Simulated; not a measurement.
Nd3+, 57 electrons, occupied as [Kr] 4d10 4f3 5s2 5p5 6s1 (not the ground configuration). Calculated with a radial shooting solver on a logarithmic mesh with Libxc functionals: scalar-relativistic Kohn-Sham, B86b exchange with PBE correlation, spin-polarised, spherical densities, finite nucleus; open shells are filled with parallel spins first (spin-orbit coupling, left out, can overturn this in heavy ions); Fermi nuclear charge, rms radius 4.9123 fm.

Radial electron density D(r) = 4 pi r^2 rho(r):

| r (bohr) | D(r) (e/bohr) | spin D(r) |
|---|---|---|
| 0.002047 | 10.14 | 0.000935 |
| 0.002364 | 12.65 | 0.00116 |
| 0.002752 | 15.86 | 0.00146 |
| 0.003178 | 19.52 | 0.00179 |
| 0.0037 | 24.09 | 0.00220 |
| 0.004307 | 29.42 | 0.00268 |
| 0.004974 | 35.17 | 0.00320 |
| 0.005791 | 41.91 | 0.00382 |
| 0.006688 | 48.76 | 0.00446 |
| 0.007785 | 56.20 | 0.00518 |
| 0.009063 | 63.45 | 0.00596 |
| 0.01047 | 69.64 | 0.00674 |
| 0.01219 | 74.90 | 0.00768 |
| 0.01407 | 78.14 | 0.00877 |
| 0.01638 | 79.36 | 0.0103 |
| 0.01907 | 78.30 | 0.0126 |
| 0.02203 | 75.67 | 0.0158 |
| 0.02564 | 72.30 | 0.0208 |
| 0.02961 | 70.05 | 0.0273 |
| 0.03448 | 70.38 | 0.0359 |
| 0.04014 | 74.72 | 0.0452 |
| 0.04635 | 82.45 | 0.0526 |
| 0.05396 | 92.57 | 0.0556 |
| 0.06232 | 100.9 | 0.0504 |
| 0.07255 | 104.7 | 0.0352 |
| 0.08446 | 101.2 | 0.0138 |
| 0.09754 | 92.50 | -0.00169 |
| 0.1136 | 82.35 | 0.00406 |
| 0.1322 | 77.27 | 0.0488 |
| 0.1527 | 79.85 | 0.132 |
| 0.1777 | 87.20 | 0.253 |
| 0.2053 | 91.06 | 0.387 |
| 0.2389 | 84.69 | 0.563 |
| 0.2782 | 67.53 | 0.834 |
| 0.3213 | 48.81 | 1.25 |
| 0.374 | 36.29 | 1.87 |
| 0.4319 | 34.72 | 2.53 |
| 0.5028 | 38.91 | 3.08 |
| 0.5854 | 40.57 | 3.29 |
| 0.676 | 35.90 | 3.20 |
| 0.787 | 26.68 | 2.98 |
| 0.9089 | 18.38 | 2.80 |
| 1.058 | 12.81 | 2.64 |
| 1.232 | 10.00 | 2.38 |
| 1.423 | 8.207 | 1.95 |
| 1.656 | 6.115 | 1.38 |
| 1.913 | 4.037 | 0.932 |
| 2.227 | 2.294 | 0.675 |
| 2.592 | 1.258 | 0.588 |
| 2.994 | 0.7605 | 0.530 |
| 3.485 | 0.4613 | 0.405 |
| 4.025 | 0.2579 | 0.247 |
| 4.686 | 0.1111 | 0.110 |
| 5.455 | 0.03504 | 0.0349 |
| 6.3 | 0.008313 | 0.00831 |
| 7.334 | 0.001196 | 0.00120 |
| 8.47 | 0.0001219 | 0.000122 |

D(r) has 4 maxima, at r = 0.0164, 0.0731, 0.205, 0.567 bohr, and minima at 0.0316, 0.134, 0.412 bohr, inside which lie 1.95, 11.12, 29.11 electrons.

Cost: the calculation behind this took 0.24 s of wall time on one thread (processor not recorded).
